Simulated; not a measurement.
Excited configurations of Rf II: one electron is placed in a higher orbital outside [Rn] 5f14 7s2. The ground configuration is [Rn] 5f14 6d1 7s2. Method: non-relativistic Kohn-Sham, r2SCAN, spin-polarised, spherical densities, point nucleus; open shells are filled with parallel spins first (spin-orbit coupling, left out, can overturn this in heavy ions); meta-GGA in the generalised Kohn-Sham scheme; relativity is left out, which matters for an element this heavy; computed with a radial shooting solver on a logarithmic mesh with Libxc functionals. Excitation = E - E(ground); binding = E(ion) - E, where the ion is the core of charge +2; n* = 2/sqrt(2 binding) in atomic units, and the quantum defect is n - n*.

[
 {"outer orbital": "6f", "excitation (eV)": "13.027", "binding (eV)": "3.856", "quantum defect": "2.243", "eigenvalue (eV)": "-2.564"},
 {"outer orbital": "7p", "excitation (eV)": "6.278", "binding (eV)": "10.605", "quantum defect": "4.735", "eigenvalue (eV)": "-8.231"},
 {"outer orbital": "7d", "excitation (eV)": "11.377", "binding (eV)": "5.506", "quantum defect": "3.856", "eigenvalue (eV)": "-4.055"},
 {"outer orbital": "7f", "excitation (eV)": "14.318", "binding (eV)": "2.565", "quantum defect": "2.393", "eigenvalue (eV)": "-1.930"}
]

The Delta-SCF ionisation energy is 16.883 eV (NIST Atomic Spectra Database: 14.35 eV, theoretical). Self-interaction in the functional shifts the binding energies and quantum defects, so they are the method's values and not measured ones. Relativity is left out here, which matters for elements this heavy. Open shells are spherical and high-spin; term and fine-structure splittings are not resolved.

Time and hardware: 6 timed runs behind this took 0.3 to 2.7 s of wall time each (median 0.4 s), on one thread (processor not recorded).
